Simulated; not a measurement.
Ligand exchange: SnBr4 + C2H4Br2 → SnHBr3 + C2H3Br3

Species: SnBr4 (stannic bromide) `[Br][Sn]([Br])([Br])[Br]`, singlet; C2H4Br2 (1,1-dibromoethane) `CC(Br)Br`, singlet; SnHBr3 `[Br][SnH]([Br])[Br]`, singlet; C2H3Br3 `CC(Br)(Br)Br`, singlet. The partners trade Br for H: Sn–Br and C–H bonds give way to Sn–H and C–Br.

Shapes, held fixed at every level: PBE0-D4/def2-TZVP. Programs: an electronic-structure code. The zero-point and thermal change to 298 K, harmonic and unscaled (PBE0-D4/def2-TZVP), is -12.7 kJ/mol.

Task: Estimate ΔH(298 K) of this reaction.

Result: The highest level, CCSD(T)/def2-TZVPP, gives ΔH(298 K) = +156.4 kJ/mol; the levels span +156.4 to +188.9. The column of differences is taken from that level and isn't an error. No measured value is set beside it here. For atoms past krypton def2 sets carry core potentials with scalar relativity. Relativity is left out for Br. Outer-core shells of Br, Sn are correlated, in sets that cover them unevenly. CCSD(T)/def2-TZVPP lies outside the range of all other levels here, so it shouldn't be taken on trust.

```tsv
level	kind	ΔH(298 K) (kJ/mol)	less CCSD(T)/def2-TZVPP
HF/def2-SVP	Hartree–Fock	+188.9	+32.5
r2SCAN-D4/def2-TZVPP	meta-GGA	+164.3	+7.9
B3LYP-D4/def2-TZVPP	global hybrid	+166.8	+10.4
PBE0-D4/def2-TZVPP	global hybrid	+164.9	+8.5
r2SCAN0-D4/def2-TZVPP	global hybrid	+169.9	+13.5
wB97X-V/def2-TZVPP	range-separated hybrid	+161.4	+5.0
B2PLYP/def2-TZVPP	double hybrid	+164.8	+8.4
CCSD(T)/def2-TZVPP	coupled cluster or CI	+156.4	0.0
```

Time and hardware: 36 timed runs behind this (inputs of 5 to 8 atoms) needed 3.1 s to 6 min of wall time each (median 20 s), on 2 to 4 threads of various AMD EPYC, Arm Neoverse and Intel Xeon processors, plus one NVIDIA H100 GPU for 6 of the runs. The hosts and some GPUs were shared, and the program was a development build.
